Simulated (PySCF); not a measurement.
# How methods differ on the ionisation energy of Rf⁸⁵⁺

Rf⁸⁵⁺ [Ar] 3d1 (2D) → Rf⁸⁶⁺ [Ar] (1S), as a difference of total energies. Computed with PySCF 2.14 in an uncontracted even-tempered set (16 s from 32 bohr⁻², ratio 2.5; 10 p from 42 bohr⁻², ratio 2.5; 7 d from 42 bohr⁻², ratio 2.5; 4 f from 150 bohr⁻², ratio 2.7; 3 g from 220 bohr⁻², ratio 2.7), with no relativity, point nucleus. Correlated levels: outer shells: [Ne] frozen; virtual orbitals above 40 to 60 times the deepest correlated orbital energy dropped. The calculations carry no spin-orbit coupling.

```tsv
method	ionisation energy (eV)
UHF	12023.3
LDA	12022.8
PBE	12025.5
PBE0	12025.4
r2SCAN	12027.3
TPSS	12024.3
BHandHLYP	12025.8
MP2 (outer shells)	12021.0
SCS-MP2 (outer shells)	12021.1
```

Q: How much does correlation contribute at MP2 (outer shells)?

A: 12021.0 − (12023.3) = -2.3 eV, measured against UHF.

A first-order spin-orbit estimate (lowest level to lowest level, LS coupling) adds 191.3 eV.

All relativistic terms are absent from these numbers, so their closeness to the reference says little about the methods.

First order in ζ underestimates the shift of j = l − 1/2 levels at high Z.

For comparison: 12410 ± 220 eV (theoretical estimate listed by NIST; NIST Atomic Spectra Database, ionization energies).
